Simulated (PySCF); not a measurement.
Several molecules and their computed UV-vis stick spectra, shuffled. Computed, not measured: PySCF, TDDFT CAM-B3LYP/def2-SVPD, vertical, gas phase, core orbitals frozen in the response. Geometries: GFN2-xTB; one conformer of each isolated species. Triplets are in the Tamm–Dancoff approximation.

A. `N[Si](N)(O)C[SiH3]`
B. `N#C[SiH2]/C=C(/F)C#N`
C. `F[C@H]1CCOCOC1`
D. `C=C([SiH2]CCl)C(F)(F)F`
E. `FC(F)(F)[C@@H]1CC[Si@@H]1Cl`

Lowest singlet levels (six at most, fewer where fewer were computed) with oscillator strengths:

1. 7.37 eV (f 0.007); 7.52 eV (f 0.013); 7.59 eV (f 0.035); 7.77 eV (f 0.102); 8.00 eV (f 0.014); 8.20 eV (f 0.031); T1 6.80 eV
2. 7.67 eV (f 0.002); 8.00 eV (f 0.012); 8.13 eV (f 0.010); 8.42 eV (f 0.017); 8.56 eV (f 0.049); 8.67 eV (f 0.025); T1 7.52 eV
3. 6.69 eV (f 0.004); 6.83 eV (f 0.015); 7.14 eV (f 0.046); 7.24 eV (f 0.015); 7.29 eV (f 0.225); 7.66 eV (f 0.008); T1 4.28 eV
4. 6.02 eV (f 0.355); 6.48 eV (f 0.004); 6.75 eV (f 0.003); 6.99 eV (f 0.003); 7.23 eV (f 0.004); 7.38 eV (f 0.001); T1 3.56 eV
5. 6.52 eV (f 0.026); 6.95 eV (f 0.068); 7.59 eV (f 0.032); 7.85 eV (f 0.023); 8.03 eV (f 0.014); 8.09 eV (f 0.003); T1 6.25 eV

Question: Which spectrum belongs to which structure?

Answer: 1 = E, 2 = C, 3 = D, 4 = B, 5 = A.
- A: S1 at 6.52 eV, HOMO→LUMO (80%); Löwdin shares by element: HOMO nitrogen 74%, silicon 5% or more, hydrogen 4% or more (atoms not listed hold the other 17%); LUMO silicon 38%, oxygen 12%, hydrogen 7% or more (atoms not listed hold the other 43%); HOMO -8.83 and LUMO 0.72 eV.
- B: S1 at 6.02 eV, HOMO→LUMO (93%); Löwdin shares by element: HOMO carbon 55% or more, nitrogen 14% or more, fluorine 10% (atoms not listed hold the other 21%); LUMO carbon 61% or more, nitrogen 15% or more (atoms not listed hold the other 24%); HOMO -10.30 and LUMO -1.54 eV.
- C: S1 at 7.67 eV, HOMO→LUMO (78%); Löwdin shares by element: HOMO oxygen 61%, carbon 13% or more (atoms not listed hold the other 26%); LUMO carbon 29% or more, hydrogen 8% or more (atoms not listed hold the other 63%); HOMO -9.25 and LUMO 1.29 eV.
- D: S1 at 6.69 eV, HOMO→LUMO (54%), HOMO-3→LUMO (31%); Löwdin shares by element: HOMO chlorine 55%, carbon 23% or more, silicon 9%; LUMO carbon 67% or more, silicon 6%, hydrogen 6% or more (atoms not listed hold the other 21%); HOMO -9.73 and LUMO -0.09 eV.
- E: S1 at 7.37 eV, HOMO→LUMO (72%), HOMO→LUMO+1 (13%); Löwdin shares by element: HOMO carbon 45% or more, chlorine 18%, silicon 18% (atoms not listed hold the other 19%); LUMO chlorine 36%, silicon 30%, hydrogen 9% or more, carbon 6% or more (atoms not listed hold the other 19%); HOMO -9.87 and LUMO 0.93 eV.

Without π bonds the low states are Rydberg-like; a valence basis with one diffuse set may place them up to an eV too high.

Cost: 5 timed runs behind this (TDDFT CAM-B3LYP/def2-SVPD; inputs of 11 to 17 atoms) took 40 s to 2.5 min of wall time each (median 2 min), on one thread of Arm Neoverse N1 or Arm Neoverse V2. The hosts were shared with other jobs, which can slow a run.
